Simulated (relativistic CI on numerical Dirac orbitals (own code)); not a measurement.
Slater and spin-orbit integrals, Th LI

Calculated at this level of theory: Dirac-Coulomb-Breit CI, KLI orbitals optimised for each configuration, QED by a radiative potential, unscaled Slater integrals (own radial code, finite nucleus).

Slater integrals F^k, G^k are unscaled and averaged over j, outside the closed core [Ar] 3d10; ζ comes from projecting the Hamiltonian with its Breit term on Σ l·s of the shell.

- 4s²4p⁶4d⁴: F^2(4d,4d) = 313750, F^4(4d,4d) = 213830, ζ(4d) = 167670 cm⁻¹; <r>(4d) = 0.3178, <r^2>(4d) = 0.1156 (bohr units).
- 4s²4p⁶4d³4f: F^2(4d,4d) = 313570, F^4(4d,4d) = 213700, ζ(4d) = 167490, F^2(4d,4f) = 317280, F^4(4d,4f) = 205700, G^1(4d,4f) = 309270, G^3(4d,4f) = 218360, G^5(4d,4f) = 162020, ζ(4f) = 34320 cm⁻¹; <r>(4d) = 0.3181, <r^2>(4d) = 0.1158, <r>(4f) = 0.2923, <r^2>(4f) = 0.0964 (bohr units).
- 4s²4p⁵4d⁵: ζ(4p) = 1.383e+06, F^2(4d,4d) = 313690, F^4(4d,4d) = 213780, F^2(4p,4d) = 313290, G^1(4p,4d) = 385600, G^3(4p,4d) = 247510, ζ(4d) = 167170 cm⁻¹; <r>(4p) = 0.318, <r^2>(4p) = 0.1149, <r>(4d) = 0.3179, <r^2>(4d) = 0.1157 (bohr units).

Question: Give the Racah parameters of the d shell in 4s²4p⁶4d⁴.

Answer: B = F²/49 − 5F⁴/441 = 3979 cm⁻¹ and C = 35F⁴/441 = 16970 cm⁻¹.

Averages of the first 10 configurations, taken without configuration mixing, which lowers the lowest level and can move excited configurations by several eV; other configurations of the list can lie among them:

```json
{"Configuration": "4s²4p⁶4d⁴", "Parity": "even", "States": "210", "Average energy above the lowest level (eV)": "129.0"}
{"Configuration": "4s²4p⁶4d³4f", "Parity": "odd", "States": "1680", "Average energy above the lowest level (eV)": "428.0"}
{"Configuration": "4s²4p⁵4d⁵", "Parity": "odd", "States": "1512", "Average energy above the lowest level (eV)": "480.2"}
{"Configuration": "4s4p⁶4d⁵", "Parity": "even", "States": "504", "Average energy above the lowest level (eV)": "813.0"}
{"Configuration": "4s4p⁶4d⁴4f", "Parity": "odd", "States": "5880", "Average energy above the lowest level (eV)": "1109.2"}
{"Configuration": "4s²4p⁶4d³5s", "Parity": "even", "States": "240", "Average energy above the lowest level (eV)": "968.7"}
{"Configuration": "4s²4p⁶4d³5d", "Parity": "even", "States": "1200", "Average energy above the lowest level (eV)": "1274.3"}
{"Configuration": "4s²4p⁶4d³5g", "Parity": "even", "States": "2160", "Average energy above the lowest level (eV)": "1503.8"}
{"Configuration": "4p⁶4d⁶", "Parity": "even", "States": "210", "Average energy above the lowest level (eV)": "1503.2"}
{"Configuration": "4p⁵4d⁷", "Parity": "odd", "States": "720", "Average energy above the lowest level (eV)": "1850.3"}
```

Run time: the run behind this took 2.3 s (wall time) on one thread of Intel Xeon Platinum 8259CL (Skylake/Cascade Lake). The host was shared with other jobs.
